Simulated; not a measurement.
Computed order of ionisation of flerovium. At each step one electron was removed from each of the four highest sub-shells of the ion before, moves of one valence electron (up to charge 6) and the configuration listed by NIST were tried, and the lowest configuration was kept. All-electron calculation, Dirac Kohn-Sham, relativistic LDA (MacDonald-Vosko exchange, VWN5 correlation), spin-unpolarised, spherical densities, finite nucleus; Fermi nuclear charge, rms radius of each element as measured or else 0.836 A^(1/3) + 0.57 fm. Program: a radial shooting solver on a logarithmic mesh with Libxc functionals. Sub-shells are occupied by j as written (lower j first in brackets).

[
 {"species": "Fl14+", "lowest configuration found": "[Rn] 5f14", "margin to the next tried (eV)": "57.070", "IE (eV)": "292.53"},
 {"species": "Fl15+", "lowest configuration found": "[Hg] 5f14 6p(1/2: 2, 3/2: 3)", "margin to the next tried (eV)": "46.130", "IE (eV)": "313.75"},
 {"species": "Fl16+", "lowest configuration found": "[Hg] 5f14 6p(1/2: 2, 3/2: 2)", "margin to the next tried (eV)": "49.060", "IE (eV)": "335.22"},
 {"species": "Fl17+", "lowest configuration found": "[Hg] 5f14 6p(1/2: 2, 3/2: 1)", "margin to the next tried (eV)": "52.118", "IE (eV)": "356.91"},
 {"species": "Fl18+", "lowest configuration found": "[Hg] 5f14 6p(1/2: 2, 3/2: 0)", "margin to the next tried (eV)": "55.322", "IE (eV)": "437.48"},
 {"species": "Fl19+", "lowest configuration found": "[Hg] 5f(5/2: 6, 7/2: 7) 6p(1/2: 2, 3/2: 0)", "margin to the next tried (eV)": "8.173", "IE (eV)": "470.07"},
 {"species": "Fl20+", "lowest configuration found": "[Hg] 5f(5/2: 6, 7/2: 6) 6p(1/2: 2, 3/2: 0)", "margin to the next tried (eV)": "4.580", "IE (eV)": "503.26"},
 {"species": "Fl21+", "lowest configuration found": "[Hg] 5f(5/2: 6, 7/2: 5) 6p(1/2: 2, 3/2: 0)", "margin to the next tried (eV)": "0.000", "IE (eV)": "532.33"},
 {"species": "Fl22+", "lowest configuration found": "[Hg] 5f(5/2: 6, 7/2: 5) 6p(1/2: 1, 3/2: 0)", "margin to the next tried (eV)": "4.732", "IE (eV)": "559.01"},
 {"species": "Fl23+", "lowest configuration found": "[Hg] 5f(5/2: 6, 7/2: 5)", "margin to the next tried (eV)": "7.553", "IE (eV)": "596.39"},
 {"species": "Fl24+", "lowest configuration found": "[Hg] 5f(5/2: 6, 7/2: 4)", "margin to the next tried (eV)": "9.050", "IE (eV)": "631.63"},
 {"species": "Fl25+", "lowest configuration found": "[Hg] 5f(5/2: 6, 7/2: 3)", "margin to the next tried (eV)": "9.275", "IE (eV)": "667.42"},
 {"species": "Fl26+", "lowest configuration found": "[Hg] 5f(5/2: 6, 7/2: 2)", "margin to the next tried (eV)": "9.502", "IE (eV)": "703.77"},
 {"species": "Fl27+", "lowest configuration found": "[Hg] 5f(5/2: 6, 7/2: 1)", "margin to the next tried (eV)": "9.731", "IE (eV)": "740.66"}
]

Spin polarisation and multiplet splitting are left out, so open shells lie too high by an amount that depends on their filling.

Cost: 15 timed runs behind this took 0.17 to 0.21 s of wall time each (median 0.18 s), on one thread (processor not recorded).
